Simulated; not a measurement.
Task: These are the eigenvalues of the occupied orbitals of an atom or ion with whole-number occupations (Ry). All-electron calculation, scalar-relativistic Kohn-Sham, BLYP, spin-unpolarised, spherical densities, point nucleus. Program: a radial shooting solver on a logarithmic mesh with Libxc functionals.

| orbital | eigenvalue |
|---|---|
| 1s | -8997.709 |
| 2s | -1696.117 |
| 2p | -1396.914 |
| 3s | -431.0718 |
| 3p | -348.5190 |
| 3d | -279.6050 |
| 4s | -111.0897 |
| 4p | -84.16989 |
| 4d | -58.00604 |
| 4f | -30.56800 |
| 5s | -24.75930 |
| 5p | -16.34638 |
| 5d | -7.74220 |
| 6s | -3.55509 |
| 6p | -1.59803 |
| 7s | -0.26782 |
| 5f | -0.09887 |
| 6d | -0.07536 |

Which element is it, and in what charge state? The configuration may be excited.

Result: Z = 94, plutonium, charge 0: Pu in [Rn] 5f6 6d1 7s1. The list shows which subshells hold electrons but not how many an open one holds; the 1s level, -4498.9 hartree, gives Z - s = 94.9 by -(Z - s)^2/2, which with screening and relativity narrows Z to a few neighbours, and the depths of the outer levels then fix element, charge and occupations together.

Timing: the run behind this took 0.34 s of wall time on one thread (processor not recorded).
